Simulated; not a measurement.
Reactions of `FCC1OC1F`.

Computed with an electronic-structure code on PBE0-D4/def2-TZVP structures; ΔE is electronic, products minus reactants. CCSD(T)/CBS is the MP2 limit (def2-TZVPP, def2-QZVPP) plus CCSD(T) − MP2 in def2-TZVPP, frozen cores. This one scheme is used for every species. Triplets are unrestricted, without spin–orbit coupling. Each species was taken in one conformer, which may not be the lowest.

(1) Order these by ΔE at CCSD(T)/CBS, lowest first. (Best estimate.)
A. `FC[C@@H]1O[C@H]1F` → `CO/C(F)=C/F`
B. `FC[C@@H]1O[C@H]1F` + H₂ → `C[C@@H]1O[C@H]1F` + H–F
C. `FC[C@@H]1O[C@H]1F` + `OBF` → `FBOCF` + `FC1CO1`
D. `FC[C@@H]1O[C@H]1F` → `FC1CO1` + `[CH]F`
E. `FC[C@@H]1O[C@H]1F` + `[AlH2][O][SiH3]` → `F[CH2][AlH][O][SiH3]` + `FC1CO1`
F. `FC[C@@H]1O[C@H]1F` + H₂ → `FC1CO1` + `CF`
G. `FC[C@@H]1O[C@H]1F` + H₂ → `FCC1CO1` + H–F
H. `FC[C@@H]1O[C@H]1F` → `F[C@@H]1O[C@H]1F` + `[CH2]` (triplet)

Largest T1 diagnostic: 0.018, for `[CH]F`.

Answers

(1) B (-119.1 kJ/mol), G (-81.7 kJ/mol), F (-41.0 kJ/mol), E (+0.2 kJ/mol), A (+15.3 kJ/mol), C (+37.0 kJ/mol), D (+377.7 kJ/mol), H (+421.1 kJ/mol).

Wall-clock times of runs on species here: PBE0-D4/def2-TZVP vibrational analysis (12 runs), 0.15 s to 4.1 min each. They ran on 2 to 4 threads of various AMD EPYC, Arm Neoverse and Intel Xeon processors (where recorded). Some shared hosts; development build.
